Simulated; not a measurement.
Relaxation of a periodic cell of 23 atoms, SiB9H4N9 (surface hBN monolayer, adsorbate SiH4), to a largest force component of 0.03 eV/Å in at most 60 steps.

Level of theory: DFT PBE-D3(BJ), scalar-relativistic, plane waves, PAW. Settings: PAW set soft_1, cutoff 420 eV, k mesh 2x2x1, fermi-dirac smearing 0.02 eV, no spin polarisation.

```xyz
23
Lattice="7.5300 0.0000 0.0000 -3.7650 6.5212 0.0000 0.0000 0.0000 12.0000" Properties=species:S:1:pos:R:3
B 0.000 0.000 1.000
N 1.255 0.725 1.000
B -1.255 2.174 1.000
N 0.000 2.898 1.000
B -2.510 4.347 1.000
N -1.255 5.072 1.000
B 2.510 0.000 1.000
N 3.765 0.725 1.000
B 1.255 2.174 1.000
N 2.510 2.898 1.000
B 0.000 4.347 1.000
N 1.255 5.072 1.000
B 5.020 0.000 1.000
N 6.275 0.725 1.000
B 3.765 2.174 1.000
N 5.020 2.898 1.000
B 2.510 4.347 1.000
N 3.765 5.072 1.000
Si 2.510 1.449 2.370
H 5.020 2.415 1.920
H 1.145 1.165 3.063
H 3.439 0.409 3.063
H 2.510 1.449 4.050
```

Where does it end, and by what steps?

The forces met the threshold. The force dipped under the threshold on the way, but the program's further checks kept it going. Limits of this set-up: slab without dipole correction. After 31 steps the energy has fallen by 12.112 eV; H23 moved furthest, 1.81 Å. The start is strongly strained (largest force component 12 eV/Å), so its close contacts needn't be bonds. Parted: N2–Si19 (1.99 → 3.70 Å), B7–Si19 (1.99 → 3.50 Å), N8–Si19 (1.99 → 2.96 Å), B9–Si19 (1.99 → 3.50 Å), N10–Si19 (1.99 → 2.95 Å).

| step | energy less start (eV) | largest force component (eV/Å) | accepted |
| --- | --- | --- | --- |
| 0 | 0.0000 | 11.602 | yes |
| 2 | -6.5627 | 7.224 | yes |
| 4 | -10.0270 | 1.913 | yes |
| 6 | -11.4251 | 1.009 | yes |
| 8 | -11.8881 | 0.348 | yes |
| 10 | -12.0294 | 0.338 | yes |
| 12 | -12.0871 | 0.103 | yes |
| 14 | -12.1028 | 0.173 | yes |
| 16 | -12.1064 | 0.062 | yes |
| 18 | -12.1080 | 0.021 | yes |
| 20 | -12.1090 | 0.041 | yes |
| 22 | -12.1098 | 0.054 | yes |
| 24 | -12.1110 | 0.056 | yes |
| 26 | -12.0708 | 1.108 | no |
| 28 | -12.1117 | 0.041 | yes |
| 30 | -12.1119 | 0.021 | yes |
| 31 | -12.1119 | 0.021 | yes |

```xyz
23
Lattice="7.5300 0.0000 0.0000 -3.7650 6.5212 0.0000 0.0000 0.0000 12.0000" Properties=species:S:1:pos:R:3
B -0.164 -0.164 0.726
N 1.084 0.557 0.730
B -1.381 1.980 0.810
N -0.173 2.726 0.656
B -2.681 4.231 0.808
N -1.431 4.904 0.654
B 2.352 -0.156 0.716
N 3.593 0.543 0.845
B 1.101 2.011 0.719
N 2.327 2.736 0.849
B -0.168 4.181 0.654
N 1.079 4.901 0.648
B 4.825 -0.168 0.748
N 6.102 0.557 0.762
B 3.501 1.951 1.433
N 4.903 2.762 1.233
B 2.328 4.159 0.749
N 3.593 4.903 0.761
Si 3.207 1.785 3.503
H 5.165 2.917 2.223
H 1.891 1.128 3.816
H 4.264 0.971 4.208
H 3.190 3.119 4.213
```

Whether the end is a true minimum wasn't checked by a vibrational analysis.

Time of the run: 3.2 min on 1 thread of Arm Neoverse V2, on a shared host, peak memory 0.71 GiB.
